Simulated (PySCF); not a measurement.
Finite-field polarisability of Al⁺ (aluminium, charge +1)

[Ne] 3s2, closed-shell 1S. All numbers are calculated (PySCF 2.14, no relativity, point nucleus, in aug-cc-pV(Q+d)Z with one added diffuse shell each of s, p, d, f, g type (8s7p6d4f3g, 114 functions)). Frozen: [Ne]. Energy changes in a uniform field (μhartree):

| axis | F (au) | HF | MP2 | CCSD | CCSD(T) |
| --- | --- | --- | --- | --- | --- |
| x | 0.0028 | -103.520 | -100.265 | -98.410 | -98.410 |
| x | 0.0056 | -414.170 | -401.148 | -393.725 | -393.725 |

(1) Derive α along x at CCSD(T) from the two fields.

(2) And the mean polarisability at each level?

The same two fields give the second hyperpolarisability, to two digits from the fit; its basis error is larger: HF 3000, MP2 2800, CCSD 2700, CCSD(T) 2700 au.

Results:

(1) With ΔE = −αF²/2 − γF⁴/24, α = −(16 ΔE(F) − ΔE(2F))/(6F²) = 25.10 bohr³.

(2) HF 26.41, MP2 25.58, CCSD 25.10, CCSD(T) 25.10 bohr³.
